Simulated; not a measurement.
`[F][GaH][SeH]` + `CC(=N)CF` → `F[CH2][GaH][F]` + `CC(=N)[SeH]`  (formal exchange of groups at a Ga–Se bond)

Isolated molecules relaxed with PBE0-D4/def2-TZVP; ΔE leaves out vibrations. CCSD(T)/CBS is the MP2 limit (def2-TZVPP, def2-QZVPP) plus CCSD(T) − MP2 in def2-TZVPP, frozen cores. For Ga, Se outer-core shells are correlated without core-valence functions, which leaves a few kJ/mol of doubt a bond. Scalar relativity is left out up to krypton. One conformer a species, not always the lowest.

`[F][GaH][SeH]`:

Z-matrix (Å, degrees):
```
Ga
F 1 1.754
Se 1 2.307 2 112.0
H 1 1.550 2 118.1 3 -180.0
H 3 1.470 1 91.4 2 179.9
```

`CC(=N)CF`:

Z-matrix (Å, degrees):
```
C
C 1 1.495
H 1 1.094 2 110.9
H 1 1.088 2 109.5 3 -120.6
H 1 1.094 2 110.9 3 118.8
N 2 1.263 1 121.1 3 120.3
C 2 1.506 1 114.9 3 -59.6
H 6 1.021 2 110.1 1 -180.0
F 7 1.374 2 111.5 1 180.0
H 7 1.096 2 110.1 1 59.6
H 7 1.096 2 110.1 1 -59.7
```

`F[CH2][GaH][F]`:

```xyz
7

F    -0.264    0.071   -1.924
C     0.189    0.551   -0.702
Ga   -0.257   -0.696    0.769
F     0.315   -0.092    2.324
H    -0.263    1.532   -0.524
H     1.272    0.699   -0.766
H    -0.991   -2.065    0.822
```

`CC(=N)[SeH]`:

```xyz
9

C     1.031   -0.024   -0.175
C    -0.400    0.362    0.001
N    -0.786    1.550   -0.153
Se   -1.618   -1.069    0.479
H     1.131   -0.774   -0.963
H     1.428   -0.455    0.746
H     1.606    0.863   -0.440
H    -1.784    1.681   -0.004
H    -0.608   -2.134    0.508
```

```csv
level,ΔE (kJ/mol)
CCSD/def2-TZVPP,149.1
CCSD/CBS(def2),148.1
```

(1) What does CCSD(T)/CBS give? (Best estimate.)

(2) What do rigid-rotor, harmonic-oscillator terms from PBE0-D4/def2-TZVP frequencies (298.15 K, 1 bar) make of the CCSD(T)/CBS value? (Best estimate.)

Largest T1 diagnostic among the species: 0.013.

Results:

(1) Computed: +144.3 kJ/mol. The listed levels differ from it by 4.8, 3.8 kJ/mol.

(2) The program gave: ΔZPE = -6.5 kJ/mol, ΔH = +139.0 kJ/mol, ΔS = 12 J/(mol·K), ΔG = +135.3 kJ/mol.

From PBE to PBE0 (25 % exact exchange), in def2-TZVPP and without D4, ΔE moves by +13.3 kJ/mol. Leaving LDA and LC-ωPBE aside and taking each functional with its dispersion term where it has one, the values, not all of them listed here, spread over 28.6 kJ/mol, from BLYP-D4 to BHLYP-D4. LDA lies +8.7 kJ/mol from PBE without D4.

CCSD(T)/CBS has its own doubt, a few kJ/mol and more with outer-core shells, so smaller differences from it don't rank the levels.

Wall-clock times of runs on species here (5 to 11 atoms): BLYP-D4/def2-TZVPP single point (4 runs), 1.4 to 2.6 s each; LC-wPBE/def2-TZVPP single point (4 runs), 1.8 to 3.3 s each; BHLYP-D4/def2-TZVPP single point (4 runs), 2.1 to 3.7 s each; MP2/def2-QZVPP single point (3 runs), 16 to 20 s each; PBE0-D4/def2-TZVP relaxation (4 runs), 15 to 60 s each; PBE0-D4/def2-TZVP vibrational analysis (4 runs), 61 s to 3.1 min each. They ran on 2 to 4 threads of Arm Neoverse V1 or Arm Neoverse V2 (where recorded). Some hosts were shared with other jobs. The program was a development build.
